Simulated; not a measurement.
Geometry optimisation, RKS PBE0-D4/def2-SVP.

Input file:

```yaml
crystal:
  periodic: [false, false, false]
  atoms:
    - { symbol: B, position_ang: [-0.3548, 1.77523, 0.20235] }
    - { symbol: S, position_ang: [1.07585, 0.94378, 0.76701] }
    - { symbol: Si, position_ang: [0.69238, -1.0825, 0.1489] }
    - { symbol: C, position_ang: [-0.09507, -2.3783, -0.61927] }
    - { symbol: H, position_ang: [1.76086, 1.99961, 1.33304] }
    - { symbol: H, position_ang: [-1.21562, 1.20257, -0.33834] }
    - { symbol: H, position_ang: [0.28691, -3.38734, -0.56196] }
basis:
  gaussian: { orbitals: def2-SVP }
hamiltonian:
  xc: pbe0
  dispersion: d4
relax:
  f_tol: 0.02
  max_steps: 50
```

Launched with:

```bash
$ dft run input.yaml --threads 1 --pin off --max-ram 2048MiB --backend cpu --events-out ev --progress --plain --runs-dir out
```

**Question.** Where does it end, and by what steps?

**Answer.** The run converged. After 18 steps the energy has fallen by 5.836 eV; B1 moved furthest, 1.25 Å. Parted: S2–Si3. Joined: B1–Si3.

```csv
step,energy less start (eV),largest force component (eV/Å),accepted
0,0.0000,1.231,yes
1,-0.6784,1.722,yes
2,-1.3559,2.181,yes
3,-2.1419,2.729,yes
4,-2.9593,2.798,yes
5,-3.7630,3.233,yes
6,-4.3460,2.691,yes
7,-4.9591,1.314,yes
8,-5.3646,1.024,yes
9,-5.6469,0.560,yes
10,-5.7789,0.303,yes
11,-5.8065,0.132,yes
12,-5.8270,0.299,yes
13,-5.8253,0.418,no
14,-5.8336,0.054,yes
15,-5.8352,0.083,yes
16,-5.8356,0.027,yes
17,-5.8356,0.023,no
18,-5.8357,0.003,yes
```

```xyz
7
Properties=species:S:1:pos:R:3
B 0.272 0.705 0.348
S 1.549 1.567 1.215
Si 0.340 -1.267 0.232
C -0.170 -2.508 -0.688
H 1.086 2.826 1.038
H -0.656 1.276 -0.161
H -0.271 -3.526 -1.052
```

Whether the end is a true minimum wasn't checked by a vibrational analysis.

Time of the run: 65 s on 1 thread of Arm Neoverse V1 (shared host), peak memory 0.15 GiB.
